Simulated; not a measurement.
Values are calculated unless marked as measured or tabulated.
Species: Ne3+. Configuration: [He] 2s2 2p3.

Level of theory: non-relativistic Kohn-Sham, exchange-only LDA, spin-polarised, spherical densities, point nucleus; open shells are filled with parallel spins first (a radial shooting solver on a logarithmic mesh with Libxc functionals).

Energy parts (eV):
part                 energy
total             -3348.184
kinetic            3348.184
electron-nucleus  -7619.838
Hartree            1178.681
exchange           -255.211

Orbitals (lengths in bohr, moments of r in powers of bohr; r(max) is where P^2 peaks):
| orbital | occ. | eigenvalue (eV) | <r^4> | r(max) |
|---|---|---|---|---|
| 1s up | 1 | -906.5673 | 0.003027 | 0.1034 |
| 1s down | 1 | -902.0829 | 0.002961 | 0.1032 |
| 2s up | 1 | -104.1589 | 1.007 | 0.6459 |
| 2s down | 1 | -94.6468 | 1.159 | 0.6571 |
| 2p up | 3 | -82.3723 | 1.007 | 0.5537 |
| 2p down | 0 | -72.1496 | 1.276 | 0.5704 |

The highest occupied level is 2p up at -82.372 eV. The spin density at the nucleus is -0.365 e/bohr^3 (1s -1.899, 2s 1.534), a Fermi contact field of -19.1 T. Virial ratio -V/T = 2.00000. The density falls to 0.001 e/bohr^3 at r = 2.17 bohr. The electron density at the nucleus is 623 e/bohr^3. Summed over all electrons, <r^2> = 3.688 bohr^2, which gives a Langevin (diamagnetic) susceptibility term of -2.92 x 10^-6 cm^3/mol.

Cost: the calculation behind this took 0.12 s of wall time on one thread (processor not recorded).
